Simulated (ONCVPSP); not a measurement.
# Building the ONCV potential for polonium (Po) (PBE, scalar-relativistic).

The input file (ONCVPSP 4.0.1):

```
# ATOM AND REFERENCE CONFIGURATION
# atsym  z   nc   nv     iexc    psfile
  Po 84.00   10    5        4      upf
#
#   n    l    f
    1    0    2.00
    2    0    2.00
    2    1    6.00
    3    0    2.00
    3    1    6.00
    3    2   10.00
    4    0    2.00
    4    1    6.00
    4    2   10.00
    4    3   14.00
    5    0    2.00
    5    1    6.00
    5    2   10.00
    6    0    2.00
    6    1    4.00
#
# PSEUDOPOTENTIAL AND OPTIMIZATION
# lmax
    2
#
#   l,   rc,      ep,       ncon, nbas, qcut
    0    1.25    0.00    4    7    8.60
    1    1.25    0.00    3    6   13.70
    2    1.15    0.00    4    7    8.60
#
# LOCAL POTENTIAL
# lloc, lpopt,  rc(5),   dvloc0
    2    5    1.15    0.00
#
# VANDERBILT-KLEINMAN-BYLANDER PROJECTORs
# l, nproj, debl
    0    2    2.20
    1    3    2.40
    2    0    0.60
#
# MODEL CORE CHARGE
# icmod, fcfact, rcfact
    3    2.50    1.80
#
# LOG DERIVATIVE ANALYSIS
# epsh1, epsh2, depsh
   -8.00    5.00    0.04
#
# OUTPUT GRID
# rlmax, drl
    6.00    0.01
#
# TEST CONFIGURATIONS
# ncnf
    4
# nvcnf
#   n    l    f
    5
    5    0    2.00
    5    1    6.00
    5    2   10.00
    6    0    2.00
    6    1    3.00
#
    5
    5    0    2.00
    5    1    6.00
    5    2   10.00
    6    0    2.00
    6    1    2.00
#
    5
    5    0    2.00
    5    1    6.00
    5    2   10.00
    6    0    2.00
    6    1    1.00
#
    5
    5    0    2.00
    5    1    6.00
    5    2   10.00
    6    0    0.00
    6    1    6.00
#
```

Command:

```bash
oncvpsp.x < Po.dat > Po.out
```

Output (shortened: citation, most of the input echo, consistency checks and plot data are left out):

```
ONCVPSP  (Optimized Norm-Conservinng Vanderbilt PSeudopotential)
scalar-relativistic version 4.0.1

#   n    l    f        energy (Ha)
    1    0    2.00    -3.4283652E+03
    2    0    2.00    -6.1874724E+02
    2    1    6.00    -5.2761649E+02
    3    0    2.00    -1.5017038E+02
    3    1    6.00    -1.2423573E+02
    3    2   10.00    -9.8640120E+01
    4    0    2.00    -3.4926091E+01
    4    1    6.00    -2.6433518E+01
    4    2   10.00    -1.6865319E+01
    4    3   14.00    -6.3624023E+00
    5    0    2.00    -6.3175268E+00
    5    1    6.00    -3.9023360E+00
    5    2   10.00    -1.2211469E+00
    6    0    2.00    -6.2152201E-01
    6    1    4.00    -2.0660707E-01

Reference configufation results
  iterations    23
  all-electron total energy (Ha)   -2.21927148D+04

Begin loop to  construct optimized pseudo wave functions
and semi-local pseudopoentials for all angular momenta

Calculating optimized projector #   1

 for l=   0

    Fraction of norm inside rc  0.943968
    Optimizing pswf for qcut=   8.59 a_B^-1,  ecut=  36.91 Ha
    Residual kinetic energy error=  2.84D-04 Ha

    Energy error per electron        Cutoff
         Ha          eV             Ha
         0.01000     0.27211       27.51
         0.00100     0.02721       33.54
         0.00010     0.00272       66.15
         0.00001     0.00027       91.10

Calculating optimized projector #   2

 for l=   0

    Fraction of norm inside rc  0.088723
    Optimizing pswf for qcut=   8.59 a_B^-1,  ecut=  36.91 Ha
    Residual kinetic energy error=  4.12D-04 Ha

    Energy error per electron        Cutoff
         Ha          eV             Ha
         0.01000     0.27211       26.58
         0.00100     0.02721       34.15
         0.00010     0.00272       57.59
         0.00001     0.00027      102.20

   Wellstate for l =  1  n =  7
     eigenvalue =   2.1934
     asymptotic potential =   2.6934
     half-point radius =  2.7235

Calculating optimized projector #   1

 for l=   1

    Fraction of norm inside rc  0.864312
    Optimizing pswf for qcut=  13.71 a_B^-1,  ecut=  93.93 Ha
    Residual kinetic energy error=  1.71D-07 Ha

    Energy error per electron        Cutoff
         Ha          eV             Ha
         0.01000     0.27211       43.14
         0.00100     0.02721       54.10
         0.00010     0.00272       62.51
         0.00001     0.00027       69.04

Calculating optimized projector #   2

 for l=   1

    Fraction of norm inside rc  0.039664
    Optimizing pswf for qcut=  13.71 a_B^-1,  ecut=  93.93 Ha
    Residual kinetic energy error=  1.22D-08 Ha

    Energy error per electron        Cutoff
         Ha          eV             Ha
         0.01000     0.27211       32.77
         0.00100     0.02721       48.35
         0.00010     0.00272       60.11
         0.00001     0.00027       69.59

Calculating optimized projector #   3

 for l=   1

    Fraction of norm inside rc  0.054506
    Optimizing pswf for qcut=  13.71 a_B^-1,  ecut=  93.93 Ha
    Residual kinetic energy error=  1.26D-08 Ha

    Energy error per electron        Cutoff
         Ha          eV             Ha
         0.01000     0.27211       39.14
         0.00100     0.02721       53.59
         0.00010     0.00272       64.91
         0.00001     0.00027       74.09

Calculating optimized projector #   1

 for l=   2

    Fraction of norm inside rc  0.531945
    Optimizing pswf for qcut=   8.62 a_B^-1,  ecut=  37.11 Ha
    Residual kinetic energy error=  3.91D-04 Ha

    Energy error per electron        Cutoff
         Ha          eV             Ha
         0.01000     0.27211       22.03
         0.00100     0.02721       27.22
         0.00010     0.00272      101.85
         0.00001     0.00027      130.46

Construct Vanderbilt / Kleinmman-Bylander projectors

B matrix Hermiticity error, ll=   0
   1   2    1.7271E-03

  Orthonormal projector coefficients  1.0571E+01 -3.4276E-01

B matrix Hermiticity error, ll=   1
   1   2    7.0908E-04
   1   3   -1.3643E-03
   2   3    1.6906E-04

  Orthonormal projector coefficients  1.4821E+01 -6.2801E-01  4.2801E-01

Model core correction analysis
  based on d2Exc/dn_idn_j

d2excae - all-electron derivatives

   -3.229307D-02   -2.791051D-02   -1.774884D-02   -2.617107D-03
   -1.470511D-03
   -2.791056D-02   -2.728857D-02   -2.070584D-02   -3.398864D-03
   -1.460783D-03
   -1.774890D-02   -2.070587D-02   -2.118425D-02   -8.507884D-03
   -3.384655D-03
   -2.617073D-03   -3.398746D-03   -8.507595D-03   -2.234532D-02
   -1.651277D-02
   -1.470524D-03   -1.460763D-03   -3.384507D-03   -1.651235D-02
   -1.986283D-02

d2excps - pseudofunction derivatives with no core correction

   -5.115656D-02   -3.521731D-02   -2.134966D-02   -5.462863D-03
   -2.187487D-03
   -3.521872D-02   -3.289789D-02   -2.350710D-02   -4.333509D-03
   -1.963689D-03
   -2.135041D-02   -2.350723D-02   -2.242579D-02   -8.991004D-03
   -3.645554D-03
   -5.463130D-03   -4.333413D-03   -8.990710D-03   -2.276995D-02
   -1.660256D-02
   -2.187681D-03   -1.963692D-03   -3.645406D-03   -1.660215D-02
   -1.990718D-02

rms 2nd derivative error    4.722491E-03

rmatch, rhocmatch    0.6807   35.6449

Teter function model core charge with specified parameters

d2excps - pseudofunction derivatives with core correction

   -2.776360D-02   -2.336535D-02   -1.518824D-02   -2.800831D-03
   -1.362882D-03
   -2.336537D-02   -2.323126D-02   -1.780690D-02   -3.441248D-03
   -1.430392D-03
   -1.518826D-02   -1.780689D-02   -1.842897D-02   -8.459780D-03
   -3.403866D-03
   -2.800805D-03   -3.441156D-03   -8.459544D-03   -2.210712D-02
   -1.643567D-02
   -1.362885D-03   -1.430371D-03   -3.403726D-03   -1.643520D-02
   -1.982166D-02

rms 2nd derivative error    2.153880E-03

Pseudoatom total energy -240.114946

Diagnostic tests using Vanderbilt-Kleinman-Bylander pseudopotentials
  1 or more projectors used as specified by nproj input data

   l    rcore       rmatch      e in        delta e   norm test  slope test

   0   1.2530062   1.2910502  -6.3175268  -0.0000087   1.0004848   1.0004675
   0   1.2530062   1.2910502  -0.6215220   0.0000218   1.0000785   1.0000747

   1   1.2530062   1.2910502  -3.9023360  -0.0000385   1.0003253   1.0003416
   1   1.2530062   1.2910502  -0.2066071   0.0000162   1.0000991   1.0001134
   1   1.2530062   1.2910502   2.1933929   0.0000872   1.0007084   1.0007084

   2   1.1523422   1.1873299  -1.2211469  -0.0000112   1.0000023   1.0000312

 Testing for bound ghosts
   n   l    E NL Schr. Eq   E Basis Diag.   E Cutoff

   1   0       -6.317536       -6.317507    121.44
   2   0       -0.621500       -0.572558    121.44

   2   1       -3.902375       -3.902348    142.51
   3   1       -0.206591       -0.034954    142.51

 Testing for highly-localized positive-energy ghosts
       l    <radius>/rc     E Basis Diag.   E Cutoff

Test configuration 0

   n   l     f        eae           eps        diff
   1   0  2.0000-3428.36519398
   2   0  2.0000 -618.74723951
   2   1  6.0000 -527.61648548
   3   0  2.0000 -150.17037663
   3   1  6.0000 -124.23572545
   3   2 10.0000  -98.64011953
   4   0  2.0000  -34.92609120
   4   1  6.0000  -26.43351772
   4   2 10.0000  -16.86531935
   4   3 14.0000   -6.36240233
   5   0  2.0000   -6.31752685   -6.31753560   -8.75D-06
   5   1  6.0000   -3.90233604   -3.90237454   -3.85D-05
   5   2 10.0000   -1.22114687   -1.22115803   -1.12D-05
   6   0  2.0000   -0.62152201   -0.62150018    2.18D-05
   6   1  4.0000   -0.20660707   -0.20659087    1.62D-05

    Total energies and differences
      AE_ref= -2.21927148D+04  AE_tst= -2.21927148D+04  dif=  0.00D+00
      PS_ref= -2.40114946D+02  PS_tst= -2.40114946D+02  dif= -8.53D-14
      PSP excitation error=  8.53D-14

Test configuration 1

   n   l     f        eae           eps        diff
   1   0  2.0000-3428.68291415
   2   0  2.0000 -619.06399065
   2   1  6.0000 -527.93331510
   3   0  2.0000 -150.48677049
   3   1  6.0000 -124.55212578
   3   2 10.0000  -98.95649827
   4   0  2.0000  -35.24224456
   4   1  6.0000  -26.74964217
   4   2 10.0000  -17.18139820
   4   3 14.0000   -6.67842643
   5   0  2.0000   -6.63280312   -6.63284445   -4.13D-05
   5   1  6.0000   -4.21747003   -4.21747540   -5.37D-06
   5   2 10.0000   -1.53497339   -1.53491706    5.63D-05
   6   0  2.0000   -0.91808496   -0.91806826    1.67D-05
   6   1  3.0000   -0.47664706   -0.47663592    1.11D-05

    Total energies and differences
      AE_ref= -2.21927148D+04  AE_tst= -2.21923763D+04  dif=  3.38D-01
      PS_ref= -2.40114946D+02  PS_tst= -2.39776350D+02  dif=  3.39D-01
      PSP excitation error= -1.46D-04

Test configuration 2

   n   l     f        eae           eps        diff
   1   0  2.0000-3429.04764892
   2   0  2.0000 -619.42686590
   2   1  6.0000 -528.29633280
   3   0  2.0000 -150.84893176
   3   1  6.0000 -124.91429706
   3   2 10.0000  -99.31863676
   4   0  2.0000  -35.60388971
   4   1  6.0000  -27.11122131
   4   2 10.0000  -17.54288140
   4   3 14.0000   -7.03979636
   5   0  2.0000   -6.99256266   -6.99275855   -1.96D-04
   5   1  6.0000   -4.57681010   -4.57678581    2.43D-05
   5   2 10.0000   -1.89159309   -1.89143719    1.56D-04
   6   0  2.0000   -1.24831076   -1.24834918   -3.84D-05
   6   1  2.0000   -0.77750585   -0.77753242   -2.66D-05

    Total energies and differences
      AE_ref= -2.21927148D+04  AE_tst= -2.21917517D+04  dif=  9.63D-01
      PS_ref= -2.40114946D+02  PS_tst= -2.39151464D+02  dif=  9.63D-01
      PSP excitation error= -4.56D-04

Test configuration 3

   n   l     f        eae           eps        diff
   1   0  2.0000-3429.45095351
   2   0  2.0000 -619.82732026
   2   1  6.0000 -528.69699945
   3   0  2.0000 -151.24826226
   3   1  6.0000 -125.31364100
   3   2 10.0000  -99.71793826
   4   0  2.0000  -36.00237930
   4   1  6.0000  -27.50960077
   4   2 10.0000  -17.94110685
   4   3 14.0000   -7.43784136
   5   0  2.0000   -7.38798546   -7.38850887   -5.23D-04
   5   1  6.0000   -4.97144342   -4.97141913    2.43D-05
   5   2 10.0000   -2.28184135   -2.28157769    2.64D-04
   6   0  2.0000   -1.60358417   -1.60377702   -1.93D-04
   6   1  1.0000   -1.10179127   -1.10192692   -1.36D-04

    Total energies and differences
      AE_ref= -2.21927148D+04  AE_tst= -2.21908143D+04  dif=  1.90D+00
      PS_ref= -2.40114946D+02  PS_tst= -2.38213488D+02  dif=  1.90D+00
      PSP excitation error= -9.99D-04

Test configuration 4

   n   l     f        eae           eps        diff
   1   0  2.0000-3428.49153118
   2   0  2.0000 -618.87125438
   2   1  6.0000 -527.74022285
   3   0  2.0000 -150.29549855
   3   1  6.0000 -124.36080558
   3   2 10.0000  -98.76504044
   4   0  2.0000  -35.05148960
   4   1  6.0000  -26.55876789
   4   2 10.0000  -16.99037020
   4   3 14.0000   -6.48739161
   5   0  2.0000   -6.44111955   -6.44367725   -2.56D-03
   5   1  6.0000   -4.02444607   -4.02469608   -2.50D-04
   5   2 10.0000   -1.33407058   -1.33391979    1.51D-04
   6   1  6.0000   -0.25237720   -0.25238249   -5.30D-06

    Total energies and differences
      AE_ref= -2.21927148D+04  AE_tst= -2.21918610D+04  dif=  8.54D-01
      PS_ref= -2.40114946D+02  PS_tst= -2.39260492D+02  dif=  8.54D-01
      PSP excitation error= -7.06D-04
```

The run took about 5.5 s on one core of a shared server CPU.
